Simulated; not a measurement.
```yaml
crystal:
  periodic: [false, false, false]
  atoms:
    - {symbol: B, position_ang: [-0.083340, 0.711953, 1.200822]}
    - {symbol: O, position_ang: [-0.678878, -0.026295, 0.230771]}
    - {symbol: C, position_ang: [0.051520, -0.609581, -0.767519]}
    - {symbol: F, position_ang: [-0.308223, -1.896217, -0.860077]}
    - {symbol: Br, position_ang: [-0.321051, 0.267505, -2.467701]}
    - {symbol: H, position_ang: [1.106977, 0.849531, 1.189969]}
    - {symbol: H, position_ang: [-0.803192, 1.182543, 2.023938]}
    - {symbol: H, position_ang: [1.128389, -0.536537, -0.605904]}
basis:
  gaussian: {orbitals: def2-TZVPP}
total_charge: -1
magnetization: {spin_polarized: true, initial_magnetization: 1}
hamiltonian: {xc: {name: HF}}
correlation: {method: mp2, frozen_orbitals: {B: 9}}
accuracy: high
output: {forces: true}
```

```sh
$ dft run in.yaml --threads 4 --pin off --events-out ev --progress --plain --max-ram 10444MiB
```

(1) How does the program answer? (Estimate.)

Answers

(1) Computed: The program refused the input.
```
Functional definition: HF
Error: "frozen_orbitals" has no count for O
```
